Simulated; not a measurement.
The same group exchange along the group C, Si, Ge.

Program: an electronic-structure code. Geometries: PBE0-D4/def2-TZVP. ΔE: electronic, gas phase. CBS: MP2 limit from def2 TZ/QZ plus the TZ coupled-cluster correction, frozen cores. This one scheme is used for every species. Functionals use def2-TZVPP. B3LYP here is the variant with VWN-RPA as its local correlation; programs differ in this. For Ge outer-core shells are correlated without core-valence functions, which leaves a few kJ/mol of doubt a bond. Scalar relativity is left out up to krypton.

```tsv
reaction	PBE-D4 (kJ/mol)	MP2/CBS(def2) (kJ/mol)	CCSD/CBS(def2) (kJ/mol)	B3LYP-D4 (kJ/mol)
`C[O][ZnH]` + `BCl` → `Cl[BH][ZnH]` + CH₃OH	54	70	64	65
`[SiH3][O][ZnH]` + `BCl` → `Cl[BH][ZnH]` + `O[SiH3]`	83	107	103	99
`[ZnH][O][GeH3]` + `BCl` → `Cl[BH][ZnH]` + `[OH][GeH3]`	72	97	90	85
```

(1) Give the CCSD(T)/CBS values in the same order. (Estimate.)

Largest T1 diagnostic: 0.017, for `C[O][ZnH]`.

Results:

(1) The program gave: 64, 101, 89 kJ/mol.

Wall-clock times of runs on species here: PBE0-D4/def2-TZVP vibrational analysis (8 runs), 3.1 to 86 s each. They ran on 2 to 4 threads of various AMD EPYC, Arm Neoverse and Intel Xeon processors (where recorded). Some shared hosts; development build.
